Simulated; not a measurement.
**Molecular dynamics of C2H10OSi**

input.yaml

```yaml
crystal:
  periodic: [false, false, false]
  atoms:
    - { symbol: Si, position_ang: [0.02847, 1.019785, 0.526071] }
    - { symbol: C, position_ang: [1.012431, -0.944841, 0.784159] }
    - { symbol: O, position_ang: [-0.110801, 0.72762, -1.138159] }
    - { symbol: C, position_ang: [-1.061367, -0.107258, -1.736155] }
    - { symbol: H, position_ang: [0.97104, 2.155572, 0.427339] }
    - { symbol: H, position_ang: [-1.40592, 0.971275, 0.930345] }
    - { symbol: H, position_ang: [0.731901, 0.045495, 1.668462] }
    - { symbol: H, position_ang: [0.374511, 1.008119, 2.19829] }
    - { symbol: H, position_ang: [1.472521, -1.438764, 1.659091] }
    - { symbol: H, position_ang: [1.780653, -0.814931, 0.011289] }
    - { symbol: H, position_ang: [0.202025, -1.591355, 0.421271] }
    - { symbol: H, position_ang: [-0.668178, -1.132234, -1.886058] }
    - { symbol: H, position_ang: [-1.334878, 0.290853, -2.727999] }
    - { symbol: H, position_ang: [-1.992607, -0.189134, -1.138247] }
basis:
  gaussian: { orbitals: def2-SVP }
hamiltonian:
  xc: b3lyp
  dispersion: d4
md:
  timestep: 0.5
  n_steps: 200
  ensemble: nve
  temperature: 100.0
  initial_velocities: maxwell_boltzmann
  seed: 11705
```

Launched with:

```bash
$ dft run input.yaml --threads 2 --pin off --max-ram 3072MiB --backend cpu --events-out ev --progress --plain --runs-dir out
```

It starts at the highest image of a converged band. Of that band: Neighbouring images differ by up to 2.7 eV, so the band resolves the path poorly. A vibrational analysis at the climbing image gives one clearly imaginary mode, 1409i cm⁻¹: a first-order saddle point.

Output, in part (step lines, the closing report, with atoms numbered from 0):

```
md step     0: t =     0.00 fs  T =   100.0 K  F+E_penalty+E_count = -12154.67445376 eV  E_kin = 0.155112 eV  conserved = -12154.51934176 eV  (25 SCF iters)
md step     1: t =     0.50 fs  T =    97.8 K  F+E_penalty+E_count = -12154.67104611 eV  E_kin = 0.151747 eV  conserved = -12154.51929937 eV  (26 SCF iters)
md step     2: t =     1.00 fs  T =    91.6 K  F+E_penalty+E_count = -12154.66125477 eV  E_kin = 0.142079 eV  conserved = -12154.51917598 eV  (27 SCF iters)
md step     3: t =     1.50 fs  T =    82.5 K  F+E_penalty+E_count = -12154.64702023 eV  E_kin = 0.128015 eV  conserved = -12154.51900571 eV  (27 SCF iters)
md step     4: t =     2.00 fs  T =    72.3 K  F+E_penalty+E_count = -12154.63101567 eV  E_kin = 0.112180 eV  conserved = -12154.51883542 eV  (24 SCF iters)
md step     5: t =     2.50 fs  T =    62.7 K  F+E_penalty+E_count = -12154.61591205 eV  E_kin = 0.097202 eV  conserved = -12154.51871039 eV  (24 SCF iters)
md step     6: t =     3.00 fs  T =    54.8 K  F+E_penalty+E_count = -12154.60367031 eV  E_kin = 0.085011 eV  conserved = -12154.51865936 eV  (23 SCF iters)
md step     7: t =     3.50 fs  T =    49.3 K  F+E_penalty+E_count = -12154.59509374 eV  E_kin = 0.076409 eV  conserved = -12154.51868501 eV  (23 SCF iters)
[... lines left out ...]
Total energy: -12156.65104732 eV, -446.7486859149 hartree
Atom 0 at     0.236474     0.606015     0.203917 Å, force    -0.385632     2.663065     1.285441 eV/Å
Atom 1 at     1.093392    -0.910416     0.637923 Å, force    -0.294793    -0.197161    -0.442930 eV/Å
Atom 2 at    -0.402058     0.728008    -1.257282 Å, force    -0.290179     0.145612    -1.965529 eV/Å
Atom 3 at    -1.260481     0.108791    -2.158785 Å, force     0.124584    -0.120306    -0.185292 eV/Å
Atom 4 at     1.097012     1.819150     0.394607 Å, force     0.532378    -0.283583    -0.372342 eV/Å
Atom 5 at    -0.750504     1.083468     1.213495 Å, force    -0.538371    -0.678352     0.282706 eV/Å
Atom 6 at     0.333135     4.543780    11.360815 Å, force    -0.738298     1.883273     0.142411 eV/Å
Atom 7 at     0.592282     3.882730    11.310824 Å, force     0.738287    -1.883274    -0.142414 eV/Å
Atom 8 at     1.214689    -0.654218     1.692987 Å, force     0.825730    -0.644683     0.421261 eV/Å
Atom 9 at     1.989783    -0.926201    -0.013541 Å, force    -0.019269    -0.568397     0.666298 eV/Å
Atom 10 at     0.384387    -1.742825     0.512074 Å, force     0.474815    -0.317415     0.061943 eV/Å
Atom 11 at    -0.852456    -0.849839    -2.562822 Å, force    -0.061139     0.267591     0.194446 eV/Å
Atom 12 at    -1.414458     0.790733    -3.020991 Å, force    -0.106561    -0.205737     0.180479 eV/Å
Atom 13 at    -2.227511    -0.104112    -1.678625 Å, force    -0.261553    -0.060635    -0.126478 eV/Å
Dipole moment:    -0.073853    -0.395429    -0.144871 e Å
```

The steps, from the saved trajectory:

```csv
time (fs),T (K),potential energy less start (eV),conserved less start (meV/atom)
0.0,100,0.000,0.00
3.0,55,0.071,0.05
6.0,37,0.098,0.03
9.0,70,0.048,0.06
12.0,230,-0.202,0.05
15.0,492,-0.607,0.05
18.0,925,-1.281,-0.08
21.0,1256,-1.793,-0.05
24.0,1428,-2.059,0.05
27.0,1519,-2.201,0.02
30.0,1574,-2.288,-0.09
33.0,1566,-2.276,-0.13
36.0,1422,-2.050,0.04
39.0,1332,-1.910,0.11
42.0,1389,-1.999,0.02
45.0,1536,-2.228,-0.11
48.0,1591,-2.314,-0.08
51.0,1568,-2.276,0.05
54.0,1529,-2.216,0.05
57.0,1437,-2.074,-0.03
60.0,1297,-1.858,-0.07
63.0,1151,-1.630,0.00
66.0,1101,-1.551,0.09
69.0,1183,-1.679,0.01
72.0,1290,-1.846,-0.05
75.0,1390,-2.001,-0.04
78.0,1459,-2.109,0.01
81.0,1461,-2.111,0.06
84.0,1487,-2.153,-0.05
87.0,1502,-2.177,-0.09
90.0,1474,-2.132,-0.03
93.0,1396,-2.009,0.07
96.0,1330,-1.908,0.05
99.0,1367,-1.966,-0.07
```

All steps were run. The conserved energy stayed within 0.14 meV per atom of its start (net change 0.076 meV per atom), so the integration is sound. The system heated up, since it started high on the potential surface and ran downhill. A run of 0.1 ps of so small a system gives no equilibrium averages. The orbitals stay closed-shell, which can raise the energy where a bond breaks towards radicals; this wasn't checked here.

The step under study would form Si1–H8, C2–H7 and break Si1–C2, H7–H8. These pairs go: Si1–H8 1.71 → 11.59 Å, C2–H7 1.36 → 12.05 Å, Si1–C2 2.21 → 1.80 Å, H7–H8 1.16 → 0.71 Å. In the last frame they stand as before the step (other bonds may differ from the relaxed reactants and products). Also parted: Si1–H7 1.66 → 11.83 Å. It ends as C2H8OSi + H2. Pairs count as bonded within 1.25 times the sum of covalent radii (0.12 Å more for H–H).

Last frame:

```xyz
14
Properties=species:S:1:pos:R:3
Si 0.236 0.606 0.204
C 1.093 -0.910 0.638
O -0.402 0.728 -1.257
C -1.260 0.109 -2.159
H 1.097 1.819 0.395
H -0.750 1.083 1.214
H 0.333 4.544 11.361
H 0.592 3.883 11.311
H 1.215 -0.654 1.693
H 1.990 -0.926 -0.013
H 0.384 -1.743 0.512
H -0.853 -0.850 -2.563
H -1.415 0.791 -3.021
H -2.228 -0.104 -1.679
```

Time of the run: 7.9 min on 2 threads of Arm Neoverse V1, with other jobs on the host, peak memory 0.23 GiB.
